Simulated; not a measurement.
The numbers below are computed, except where a source is named.
Species: Sg. Configuration: [Rn] 5f14 6d4 7s2. Code: a radial shooting solver on a logarithmic mesh with Libxc functionals. Model: Dirac Kohn-Sham, relativistic LDA (MacDonald-Vosko exchange, VWN5 correlation), spin-unpolarised, spherical densities, finite nucleus; open shells fill j = l - 1/2 first; Fermi nuclear charge, rms radius 5.97 fm (estimated from 0.836 A^(1/3) + 0.57 fm).

X-ray form factor f0, the Fourier transform of the density (f0(0) = 106):

| sin(theta)/lambda (1/angstrom) | f0 (electrons) |
|---|---|
| 0.05 | 104.508 |
| 0.1 | 100.720 |
| 0.15 | 95.899 |
| 0.2 | 90.863 |
| 0.25 | 85.920 |
| 0.3 | 81.162 |
| 0.4 | 72.391 |
| 0.5 | 64.819 |
| 0.6 | 58.471 |
| 0.8 | 48.774 |
| 1 | 41.843 |
| 1.25 | 35.467 |
| 1.5 | 30.470 |
| 2 | 22.642 |

The run behind this took 0.23 s of wall time on one thread (processor not recorded).
